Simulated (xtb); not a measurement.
CBrF3, charge -1, doublet, at the geometry of the source list (a state made from the parent by changing its charge; the spin is typed, not shown lowest). Base run: GFN2-xTB run with xtb 6.7.1.

Geometry (Å):
```xyz
5

F     -0.5866    -0.6049    -1.0702
C     -0.1126     0.0046    -0.0008
F     -0.6005    -0.5849     1.0735
F     -0.5168     1.2601    -0.0151
Br     1.8166    -0.0750     0.0125
```
Charge -1, spin multiplicity 2.
All else is at xtb's defaults.
Base energy -20.55759 Eh.

Variants of this job, named by their change:

| change | ΔE vs base (kcal/mol) | G_solv (kcal/mol) | SCF cycles |
|---|---|---|---|
| base | 0.000 | - | 11 |
| alpb = hexane | -32.86 | -32.86 | 11 |
| acc = 0.1 | 0.000 | - | 11 |
| alpb = toluene | -45.63 | -45.65 | 11 |
| alpb = dmso | -50.46 | -50.52 | 11 |
| file = coord | 0.000 | - | 11 |
| etemp = 1000 | 0.000 | - | 11 |
| acc = 30 | 0.000 | - | 9 |

ALPB and GBSA are two models with their own fitted parameters for each solvent, which aren't always the measured dielectric constant.
